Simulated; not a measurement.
Results at the PBE0-D4/def2-TZVP geometry: HOMO energy (B3LYP/def2-TZVPP) -6.20 eV; HOMO energy (ωB97M-V/def2-TZVPP) -8.36 eV; HOMO–LUMO gap (B3LYP/def2-TZVPP) 5.08 eV.

Each molecule was computed in one conformer, which needn't be the lowest.

Task: Which molecule gave them?
A. `O[SiH2]C=S`
B. `C[SiH](F)[SiH2]S`
C. `NB(O)[SeH]`
D. `[NH2][Al]1[NH][SiH2]1`

Result: D. The others give `NB(O)[SeH]`: -6.42, -8.82, 6.26; `C[SiH](F)[SiH2]S`: -7.26, -9.71, 6.56; `O[SiH2]C=S`: -6.66, -9.06, 3.47.

B3LYP here is the variant with VWN-RPA as its local correlation; programs differ in this.

Wall times of runs on species here: PBE0-D4/def2-TZVP vibrational analysis (3 runs), 81 s to 2.2 min each. They ran on 2 threads of Arm Neoverse V1 or Intel Xeon Platinum 8581C. Shared hosts; development build.
